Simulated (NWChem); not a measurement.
System: CHCl2NOSi; SMILES Cl[Si]1(Cl)N=CO1

Excerpt of the output:

```
             Northwest Computational Chemistry Package (NWChem) 7.3.0
             --------------------------------------------------------

 CS  symmetry detected

                             Geometry "geometry" -> ""
                             -------------------------

 Output coordinates in angstroms (scale by  1.889725989 to convert to a.u.)

  No.       Tag          Charge          X              Y              Z
 ---- ---------------- ---------- -------------- -------------- --------------
    1 Cl                  17.0000     0.00295254    -1.11157379     1.67548000
    2 Si                  14.0000    -0.07552817     0.05504957     0.00000000
    3 Cl                  17.0000     0.00295254    -1.11157379    -1.67548000
    4 N                    7.0000    -1.15094693     1.47507640     0.00000000
    5 C                    6.0000    -0.02191690     2.11862399     0.00000000
    6 O                    8.0000     1.12706909     1.34598027     0.00000000
    7 H                    1.0000     0.12858537     3.21769417     0.00000000

 Effective nuclear repulsion energy (a.u.)     427.5857250551

      Symmetry information
      --------------------

 Group name             Cs
 Group number              2
 Group order               2
 No. of unique centers     6

                                 NWChem DFT Module
                                 -----------------

 Summary of "ao basis" -> "ao basis" (spherical)
 ------------------------------------------------------------------------------
       Tag                 Description            Shells   Functions and Types
 ---------------- ------------------------------  ------  ---------------------
 Cl                          6-31g*                  8       18   4s3p1d
 Si                          6-31g*                  8       18   4s3p1d
 N                           6-31g*                  6       14   3s2p1d
 C                           6-31g*                  6       14   3s2p1d
 O                           6-31g*                  6       14   3s2p1d
 H                           6-31g*                  2        2   2s

      Symmetry analysis of basis
      --------------------------

        a'         63
        a"         35

            General Information
            -------------------
          SCF calculation type: DFT
          Wavefunction type:  closed shell.
          No. of atoms     :     7
          No. of electrons :    70
           Alpha electrons :    35
            Beta electrons :    35
          Charge           :     0
          Spin multiplicity:     1
          Use of symmetry is: on ; symmetry adaption is: on
          Maximum number of iterations: 150
          AO basis - number of functions:    98
                     number of shells:    44
          Convergence on energy requested:  1.00D-06
          Convergence on density requested:  1.00D-05
          Convergence on gradient requested:  5.00D-04

              XC Information
              --------------
                       M06-2X Method XC Functional
                     Hartree-Fock (Exact) Exchange  0.540
                        M06-2X Exchange Functional  1.000
                      M06-2X Correlation Potential  1.000

             Grid Information
             ----------------
          Grid used for XC integration:  fine
          Radial quadrature: Mura-Knowles
          Angular quadrature: Lebedev.
          Tag              B.-S. Rad. Rad. Pts. Rad. Cut. Ang. Pts.
          ---              ---------- --------- --------- ---------
          Cl                  1.00      123          11.0       770
          Si                  1.10      123           9.0       770
          N                   0.65       70          10.0       590
          C                   0.70       70          10.0       590
          O                   0.60       70           9.0       590
          H                   0.35       60          12.0       590
          Grid pruning is: on
          Number of quadrature shells:   516
          Spatial weights used:  Erf1

      Superposition of Atomic Density Guess
      -------------------------------------

 Sum of atomic energies:       -1374.92505012

      Non-variational initial energy
      ------------------------------

 Total energy =   -1377.164323
 1-e energy   =   -2751.096932
 2-e energy   =     946.346884
 HOMO         =      -0.364247
 LUMO         =       0.022431

      Symmetry analysis of molecular orbitals - initial
      -------------------------------------------------

  Numbering of irreducible representations:

     1 a'          2 a"

  Orbital symmetries:

     1 a"          2 a'          3 a'          4 a'          5 a'
     6 a'          7 a'          8 a"          9 a'         10 a"
    11 a'         12 a'         13 a"         14 a"         15 a'
    16 a'         17 a"         18 a'         19 a'         20 a'
    21 a'         22 a"         23 a'         24 a'         25 a'
    26 a"         27 a'         28 a"         29 a'         30 a'
    31 a"         32 a"         33 a'         34 a"         35 a'
    36 a"         37 a'         38 a'         39 a'         40 a"
    41 a'         42 a'         43 a'         44 a"         45 a'

     ---------------------------------------------
      Total Density - Mulliken Population Analysis
     ---------------------------------------------

    Atom       Charge   Shell Charges
 -----------   ------   -------------------------------------------------------
    1 Cl  17    17.35   2.00  2.00  5.98  1.37  3.67  0.57  1.75  0.01
    2 Si  14    12.48   2.00  2.00  5.97  0.81  1.11  0.13  0.21  0.25
    3 Cl  17    17.35   2.00  2.00  5.98  1.37  3.67  0.57  1.75  0.01
    4 N    7     7.91   2.00  0.87  2.51  0.94  1.57  0.03
    5 C    6     5.28   2.00  0.69  1.49  0.48  0.54  0.09
    6 O    8     8.82   2.00  0.94  3.02  0.95  1.90  0.02
    7 H    1     0.79   0.46  0.33

   convergence    iter        energy       DeltaE   RMS-Dens  Diis-err
 ---------------- ----- ----------------- --------- --------- ---------
 d= 0,ls=0.0,diis     1  -1378.3653757471 -1.81D+03  1.53D-02  1.09D+00
 d= 0,ls=0.0,diis     2  -1378.3566918373  8.68D-03  7.45D-03  1.38D+00
 d= 0,ls=0.0,diis     3  -1378.5040555542 -1.47D-01  1.39D-03  1.71D-02
 d= 0,ls=0.0,diis     4  -1378.5050677709 -1.01D-03  6.97D-04  1.13D-02
 d= 0,ls=0.0,diis     5  -1378.5062545501 -1.19D-03  1.78D-04  5.20D-04
  Resetting Diis
 d= 0,ls=0.0,diis     6  -1378.5063093479 -5.48D-05  7.87D-05  4.58D-05
 d= 0,ls=0.0,diis     7  -1378.5063162418 -6.89D-06  3.32D-05  3.99D-06
 d= 0,ls=0.0,diis     8  -1378.5063165477 -3.06D-07  1.42D-05  3.25D-06
 d= 0,ls=0.0,diis     9  -1378.5063169652 -4.17D-07  5.09D-06  3.59D-07

         Total DFT energy =    -1378.506316965176
      One electron energy =    -2752.217945770979
           Coulomb energy =     1044.840116103945
    Exchange-Corr. energy =      -98.714212353283
 Nuclear repulsion energy =      427.585725055140

 Numeric. integr. density =       69.999999333482

                  Occupations of the irreducible representations
                  ----------------------------------------------

                     irrep           alpha         beta
                     --------     --------     --------
                     a'               23.0         23.0
                     a"               12.0         12.0

                       DFT Final Molecular Orbital Analysis
                       ------------------------------------

 Vector   33  Occ=2.000000D+00  E=-4.114731D-01  Symmetry=a"
              MO Center=  1.9D-02, -1.0D+00,  1.2D-13, r^2= 4.1D+00
   Bfn.  Coefficient  Atom+Function         Bfn.  Coefficient  Atom+Function
  ----- ------------  ---------------      ----- ------------  ---------------
     9      0.376478  1 Cl pz                45      0.376478  3 Cl pz
     8      0.370373  1 Cl py                44     -0.370373  3 Cl py
    13      0.201186  1 Cl pz                49      0.201186  3 Cl pz
    12      0.189524  1 Cl py                48     -0.189524  3 Cl py
     5     -0.144306  1 Cl pz                41     -0.144306  3 Cl pz

 Vector   34  Occ=2.000000D+00  E=-3.694856D-01  Symmetry=a'
              MO Center= -6.6D-01,  1.4D+00,  1.2D-15, r^2= 2.5D+00
   Bfn.  Coefficient  Atom+Function         Bfn.  Coefficient  Atom+Function
  ----- ------------  ---------------      ----- ------------  ---------------
    57      0.396141  4 N  px                85      0.309666  6 O  px
    58     -0.275760  4 N  py                61      0.259893  4 N  px
    89      0.246216  6 O  px                60     -0.207202  4 N  s
    25     -0.175416  2 Si px                62     -0.172326  4 N  py
    26      0.151797  2 Si py                24      0.149776  2 Si s

[...]

                         DFT ENERGY GRADIENTS

    atom               coordinates                        gradient
                 x          y          z           x          y          z
   1 Cl      0.005579  -2.100570   3.166198    0.000479  -0.005639   0.008064
   2 Si     -0.142728   0.104029   0.000000   -0.007530  -0.014680   0.000000
   3 Cl      0.005579  -2.100570  -3.166198    0.000479  -0.005639  -0.008064
   4 N      -2.174974   2.787490   0.000000   -0.024958   0.002102   0.000000
   5 C      -0.041417   4.003619   0.000000    0.008659  -0.001503   0.000000
   6 O       2.129852   2.543534   0.000000    0.020848   0.012683   0.000000
   7 H       0.242991   6.080560   0.000000    0.002022   0.012676   0.000000
```

Level: M06-2X/6-31G* (spherical d). Coordinates come from a PBE-D3(BJ)/def2-SVP optimisation.

Question: Which NWChem input produces such a log?

Answer: One answer among several that fit: the input that was run:
```
start job
memory heap 200 mb stack 900 mb global 1100 mb
geometry units angstroms noautoz
  Cl    -0.018793     1.122901     1.675480
  Si    -0.076687    -0.044925     0.000000
  Cl    -0.018793     1.122901    -1.675480
  N     -1.126895    -1.483697     0.000000
  C      0.013309    -2.107233     0.000000
  O      1.148490    -1.314446     0.000000
  H      0.183171    -3.203478     0.000000
end
basis spherical
  * library 6-31g*
end
dft
  xc m06-2x
  grid fine
  iterations 150
  mulliken
end
task dft gradient
```
